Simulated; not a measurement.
Start from `C[O][Ga]([CH3])[SH]` and change one atom or group to get `C[O][Ga]([CH3])[Cl]`.

PBE0-D4/def2-TZVP geometries, multiplicity 1. Each molecule was computed in one conformer, which needn't be the lowest.

Scalar relativity is left out up to krypton.

```
                                      property  `C[O][Ga]([CH3])[SH]`
           HOMO energy (B3LYP/def2-TZVPP) / eV                  -7.09
         HOMO–LUMO gap (B3LYP/def2-TZVPP) / eV                   6.47
       HOMO–LUMO gap (ωB97M-V/def2-TZVPP) / eV                  10.88
zero-point energy (PBE0-D4/def2-TZVP) / kJ/mol                  228.4
           HOMO–LUMO gap (PBE/def2-TZVPP) / eV                   4.88
             LUMO energy (PBE/def2-TZVPP) / eV                  -1.15
```

(1) What does the change do to each property? (Best estimate.)

## Answers

(1) The program gave:
| property | `C[O][Ga]([CH3])[Cl]` | shift |
| --- | --- | --- |
| HOMO energy (B3LYP/def2-TZVPP) / eV | -7.74 | -0.65 |
| HOMO–LUMO gap (B3LYP/def2-TZVPP) / eV | 6.87 | 0.40 |
| HOMO–LUMO gap (ωB97M-V/def2-TZVPP) / eV | 11.47 | 0.59 |
| zero-point energy (PBE0-D4/def2-TZVP) / kJ/mol | 207.0 | -21.4 |
| HOMO–LUMO gap (PBE/def2-TZVPP) / eV | 5.09 | 0.21 |
| LUMO energy (PBE/def2-TZVPP) / eV | -1.39 | -0.24 |

With PBE0 the HOMO falls by 0.63 eV and the LUMO falls by 0.22 eV, so the gap widens by about 0.41 eV. PBE moves the HOMO by -0.46 eV and ωB97M-V by -0.81 eV. The zero-point energy changes by -21.4 kJ/mol with -3 modes.

B3LYP here is the variant with VWN-RPA as its local correlation; programs differ in this.

Positive LUMOs are unbound, so they and the gaps depend on the basis.

Wall-clock times of runs on species here (11 to 12 atoms): B97M-V/def2-TZVPP single point (2 runs), 3.4 to 16 s each on 2 to 4 threads, plus one NVIDIA H100 GPU for one of the runs; PBE0-D4/def2-TZVP vibrational analysis (2 runs), 79 s to 3.4 min each on 2 to 4 threads, plus one NVIDIA H100 GPU for one of the runs. The processor was AMD EPYC 9R45 (where recorded). Some hosts and some GPUs were shared, so the times are rough. The program was a development build.
